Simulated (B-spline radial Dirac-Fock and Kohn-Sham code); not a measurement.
## Ionisation of each subshell: U⁵⁺

System: the U⁵⁺ ion, configuration [Rn] 5f1; nuclear rms radius 5.8571 fm (A = 238).

Input file task.json (cfg lists n, l and occupation; rrms is the nuclear radius in fm):

```json
{"items": [{
  "Z": 92,
  "q": 5,
  "cfg": [[1, 0, 2], [2, 0, 2], [2, 1, 6], [3, 0, 2], [3, 1, 6], [3, 2, 10], [4, 0, 2], [4, 1, 6], [4, 2, 10], [4, 3, 14], [5, 0, 2], [5, 1, 6], [5, 2, 10], [5, 3, 1], [6, 0, 2], [6, 1, 6]],
  "A": 238,
  "rrms": 5.8571,
  "do": ["binding"]
}]}
```

Run with: `python xray_run.py task.json out`

These are calculated numbers from an atomic code on a B-spline grid; the model is relaxed Dirac-Fock hole states (ΔSCF) with Breit and QED corrections and a finite nucleus. Correlation energy is missing from these numbers. Energies are counted from the vacuum level.

All terms are in eV, carry their sign (relaxation lowers the binding energy) and add up to the binding energy; ⟨r⟩ is the mean radius of the orbital in the initial state.

| subshell | −ε (Koopmans) | relaxation | Gaunt | retardation | self-energy | vacuum polarisation | binding energy | ⟨r⟩ (bohr) |
| --- | --- | --- | --- | --- | --- | --- | --- | --- |
| 1s | 116495.8 | -102.28 | -531.15 | 51.33 | -341.23 | 85.14 | 115657.6 | 0.014 |
| 2s | 21992.6 | -60.24 | -64.42 | 4.99 | -55.72 | 13.39 | 21830.6 | 0.057 |
| 2p1/2 | 21182.6 | -66.09 | -108.79 | 10.42 | -4.83 | 1.56 | 21014.9 | 0.046 |
| 2p3/2 | 17351.3 | -59.99 | -68.96 | 16.41 | -5.08 | -0.40 | 17233.2 | 0.056 |
| 3s | 5679.1 | -33.00 | -12.63 | 0.96 | -13.07 | 3.13 | 5624.5 | 0.147 |
| 3p1/2 | 5311.6 | -34.60 | -21.44 | 1.67 | -1.45 | 0.40 | 5256.2 | 0.138 |
| 3p3/2 | 4419.7 | -31.26 | -13.09 | 3.30 | -1.33 | -0.13 | 4377.2 | 0.157 |
| 3d3/2 | 3839.9 | -34.98 | -9.51 | 0.92 | 0.86 | -0.14 | 3797.1 | 0.135 |
| 3d5/2 | 3660.4 | -33.88 | -6.63 | 1.00 | 0.40 | -0.13 | 3621.1 | 0.141 |
| 4s | 1535.1 | -14.11 | -2.81 | 0.21 | -3.46 | 0.84 | 1515.8 | 0.320 |
| 4p1/2 | 1368.4 | -14.26 | -4.93 | 0.36 | -0.30 | 0.10 | 1349.3 | 0.318 |
| 4p3/2 | 1132.9 | -12.54 | -2.67 | 0.77 | -0.27 | -0.05 | 1118.1 | 0.353 |
| 4d3/2 | 865.9 | -12.82 | -1.47 | 0.11 | 0.27 | -0.05 | 852.0 | 0.351 |
| 4d5/2 | 822.3 | -12.31 | -0.78 | 0.14 | 0.16 | -0.04 | 809.5 | 0.361 |
| 4f5/2 | 470.5 | -13.10 | 0.19 | -0.11 | 0.24 | -0.04 | 457.7 | 0.351 |
| 4f7/2 | 459.3 | -12.83 | 0.49 | -0.10 | 0.20 | -0.04 | 447.0 | 0.357 |
| 5s | 399.1 | -4.68 | -0.55 | 0.03 | -0.83 | 0.20 | 393.3 | 0.671 |
| 5p1/2 | 331.7 | -4.46 | -0.98 | 0.06 | -0.03 | 0.02 | 326.3 | 0.697 |
| 5p3/2 | 276.0 | -3.75 | -0.45 | 0.16 | -0.03 | -0.02 | 271.9 | 0.771 |
| 5d3/2 | 173.1 | -3.22 | -0.11 | 0.00 | 0.08 | -0.01 | 169.9 | 0.862 |
| 5d5/2 | 164.6 | -3.03 | 0.01 | 0.00 | 0.06 | -0.01 | 161.6 | 0.888 |
| 5f | 61.98 | -1.42 | 0.15 | -0.03 | 0.04 | -0.01 | 60.72 | 1.260 |
| 6s | 109.3 | -0.74 | -0.10 | 0.00 | -0.18 | 0.04 | 108.3 | 1.441 |
| 6p1/2 | 86.10 | -0.68 | -0.18 | 0.01 | 0.00 | 0.00 | 85.25 | 1.562 |
| 6p3/2 | 74.66 | -0.49 | -0.07 | 0.03 | 0.00 | 0.00 | 74.13 | 1.732 |

For the deepest level, K (1s), the Breit terms make up -0.415 % of the binding energy, QED -0.221 % and orbital relaxation -0.088 %.

Spin-orbit splittings: 2p 3781.6 eV, 3p 879.0 eV, 3d 175.9 eV, 4p 231.2 eV, 4d 42.51 eV, 4f 10.67 eV, 5p 54.42 eV, 5d 8.25 eV.

Going to the tabulated ground configuration of the next ion removes an electron from O6,7 (5f), computed at 60.72 eV. NIST lists 62 ± 1.6 eV as the ionisation energy of this species (semi-empirical), +1.28 eV from the computed value, within the stated uncertainty.
